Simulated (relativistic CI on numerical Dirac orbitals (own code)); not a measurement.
**Es3+: M4,5 absorption edge**

Computed with this model: Dirac-Coulomb-Breit CI, separate exchange-only KLI orbitals for each configuration, model QED (radiative potential, 1s self-energy scaled to tabulated hydrogen-like ionisation energies), valence Slater integrals scaled by 0.9, multiplet model of core-to-valence dipole absorption; configurations [Rn] 5f10 → [Ar] 3d9 4s2 4p6 4d10 4f14 5s2 5p6 5d10 5f11 6s2 6p6; 10 K; Lorentzian 3 eV and Gaussian 0.5 eV FWHM. Energies are those of the free ion, without screening or charge transfer. The branching ratio is the share of the lower-energy edge in the whole absorption, uncertain by about 0.02 where the edges overlap. S is read from ⟨S²⟩ = S(S + 1).

Computed curve for free ion, scaled to 100 at the maximum (points under 2 are left out and the grid is thinned):

```csv
Energy (eV),Intensity
4358.0,2.1
4359.0,2.5
4359.5,2.7
4360.5,3.3
4361.0,3.7
4362.0,4.6
4362.5,5.3
4363.5,7.0
4364.0,8.2
4365.0,11.7
4365.5,14.4
4366.5,23.3
4367.0,30.6
4368.0,53.7
4368.5,68.4
4369.5,93.0
4370.0,98.7
4371.0,94.4
4371.5,81.5
4372.5,49.8
4373.0,37.3
4374.0,21.7
4374.5,17.0
4375.5,11.2
4376.0,9.3
4377.0,6.7
4377.5,5.8
4378.5,4.5
4379.0,4.0
4380.0,3.2
4380.5,2.9
4381.5,2.4
4382.0,2.2
4615.5,2.4
4616.0,3.4
4617.0,5.9
4617.5,6.4
4618.5,4.9
4619.0,3.7
4620.0,2.1
```

The ground state has S = 1.81, and the centroid lies at 4382.34 eV.
